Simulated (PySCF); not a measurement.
**La(NC)3 at several levels of theory**

Computed with PySCF 2.14.0 (density fitting, no spin-orbit coupling) at the geometry relaxed with r2SCAN:

```xyz
7
La(NC)3 (singlet)
La    0.0000    0.0000    0.0000
N     2.3549    0.0000    0.0000
C     3.5452    0.0000    0.0000
N    -1.1774    2.0394    0.0000
C    -1.7726    3.0703    0.0000
N    -1.1775   -2.0394    0.0000
C    -1.7726   -3.0702    0.0000
```

```tsv
level	basis	state	HOMO (eV)	gap (eV)	charge on La1 (e)	population of f-type functions on La1 (core shells left out)	dipole about the centre of mass (D)	largest force component (eV/Å)
r2SCAN	La def2-SVP with ECP46, N def2-SVP, C def2-SVP	singlet	-7.38	3.61	1.39	0.12	0.00	0.01
BP86	the same	singlet	-7.11	3.00	1.24	0.12	0.00	0.96
r2SCAN	La def2-TZVP with ECP46, N def2-TZVP, C def2-TZVP	singlet	-7.53	3.76	1.64	0.11	0.00	0.88
r2SCAN	La x2c-SVPall, N x2c-SVPall, C x2c-SVPall	singlet	-7.40	3.68	1.51	0.15	0.00	0.62
```

Charges are Mulliken's, which hang on the basis. The relaxation used the grid (50, 194), these runs (75, 302) or, all-electron (x2c bases, spin-free X2C Hamiltonian), (99, 590).

Q: A further run in the first row's basis gives HOMO (eV) -8.56, gap (eV) 5.08, charge on La1 (e) 1.40, population of f-type functions on La1 (core shells left out) 0.13, dipole about the centre of mass (D) 0.00, largest force component (eV/Å) 0.44. Which level was it?
A. HF
B. PBE0
C. M06-L

A: B. The others give HOMO -7.22 eV (M06-L); -12.53 eV (HF).

In the first row's basis the gap widens with exact exchange: 3.0 to 3.7 eV for BP86, r2SCAN, M06-L (none); 5.1 eV for PBE0 (a fixed share); 11.7 eV for Hartree–Fock (rising or full at long range).

No frequency check is given that shows the relaxed geometry to be a minimum.

Time and hardware: 7 timed runs behind this (inputs of 7 atoms) needed 1.9 to 38 s of wall time each (median 7.2 s), on 2 threads of Intel Xeon 6975P-C (Granite Rapids). The hosts were shared, so the times are rough.
